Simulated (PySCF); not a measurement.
Geometry:
```csv
atom,x (Å),y (Å),z (Å)
In1,-0.528,-1.084,-2.382
O2,-0.483,-0.920,-0.012
C3,-0.022,-0.019,0.674
C4,-0.077,-0.113,2.165
C5,0.604,1.190,0.052
H6,0.940,-0.030,2.581
H7,-0.649,0.739,2.566
H8,-0.538,-1.058,2.475
H9,-0.121,1.651,-0.638
H10,1.452,0.864,-0.572
H11,0.946,1.927,0.789
H12,1.208,-0.964,-2.553
H13,-1.431,0.393,-2.619
H14,-1.320,-2.620,-2.484
```

Geometry: PBE0-D3(BJ)/def2-SVP; GIAO shifts from PySCF 2.14.0 with density-fitted response routines, gas phase, scalar relativity only through the core potential, averaged over equivalent atoms.

At KT2/pcSseg-1 (def2-TZVP on In) (163 basis functions, 28 s wall time on 1 thread of an Arm Neoverse V1, shared host):
```json
{"atoms": "O2", "δ (ppm)": "544.4"}
{"atoms": "C3", "δ (ppm)": "210.0"}
{"atoms": "C4/C5", "δ (ppm)": "30.8"}
{"atoms": "H12/H13/H14", "δ (ppm)": "5.62"}
{"atoms": "H6/H7/H8/H9/H10/H11", "δ (ppm)": "2.37"}
```

Chemical shifts δ = σref − σ; $^{17}$O (σ = 330.66 ppm) vs H2O; $^{13}$C (σ = 183.22 ppm) and $^{1}$H (σ = 31.18 ppm) vs TMS, all at this level.

Estimate the result of repeating the calculation with PBE0/pcSseg-1 (def2-TZVP on In).

Answers


| atoms | δ at PBE0/pcSseg-1 (def2-TZVP on In) | change |
| --- | --- | --- |
| O2 | 584.2 | +39.8 |
| C3 | 226.3 | +16.3 |
| C4/C5 | 31.8 | +1.0 |
| H12/H13/H14 | 5.36 | -0.26 |
| H6/H7/H8/H9/H10/H11 | 2.41 | +0.04 |

Referencing at the same level of theory: $^{17}$O (σref 334.56) against H2O; $^{13}$C (σref 184.41), $^{1}$H (σref 31.27) vs TMS.

The largest change is at O2 (oxygen bonded to C, In). Cost: 163 basis functions, 25 s wall time on 1 thread of an Arm Neoverse V1, shared host.

In is described by an effective core potential, so it has no shielding of its own here; spin–orbit effects on the atoms bonded to it, which can be large, are absent, and the values of these neighbours are rough. Unscaled 17O shifts of doubly bonded oxygen tend to come out too high, by tens of ppm or more. Experimental scales use liquid or dissolved standards, which lie at an offset from isolated H2O (liquid H2O: subtract about 36 ppm).
